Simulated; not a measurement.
Input:

Input:
```yaml
crystal:
  periodic: [false, false, false]
  atoms:
    - {symbol: Ca, position_ang: [-0.00000000, -0.00000000, -0.64726545]}
    - {symbol: O, position_ang: [0.00000000, 0.00000000, 1.33220972]}
    - {symbol: H, position_ang: [0.00000000, 0.00000000, 2.28763111]}
basis:
  gaussian:
    orbitals: def2-TZVPD
hamiltonian:
  xc: {name: wB97X-V}
total_charge: -1
```

### Question
What final total energy does it print?

### Answer
-753.37638 Eh (wB97X-V/def2-TZVPD). The basis has 85 functions.

This state (charge -1, singlet) is run at the relaxed geometry of the species with charge 0 and multiplicity 2.
